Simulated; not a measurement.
Kinetic energies: the exact non-interacting value of the Kohn-Sham orbitals and orbital-free approximations, in hartree. Species: Cs [Xe] 6s1; Db12+ [Rn] 5f7; Tc2+ [Kr] 4d5. Method: non-relativistic Kohn-Sham, r2SCAN, spin-polarised, spherical densities, point nucleus; meta-GGA in the generalised Kohn-Sham scheme; computed with a radial shooting solver on a logarithmic mesh with Libxc functionals. Every spin shell is full or empty, so the densities are truly spherical. Functionals are evaluated on that one density, not self-consistently.

functional           Cs    Db12+     Tc2+
exact           7554.02  35077.6  4204.23
Thomas-Fermi     7164.2    33595   3972.2
von Weizsacker   3044.3    11357   1838.8
TF + vW           10208    44952   5811.0
TF + vW/9        7502.4    34857   4176.5
LC94             7558.3    35092   4208.2
revAPBEK         7574.6    35139   4219.0
Perdew 92        7503.1    34859   4176.9
Thakkar          7507.5    34783   4183.5
Pearson          7486.0    34813   4164.5
LKT              8951.3    40136   5062.0
PG1              8649.8    39011   4880.3

Run times: 3 timed runs behind this took 0.13 to 0.2 s of wall time each, on one thread (processor not recorded).
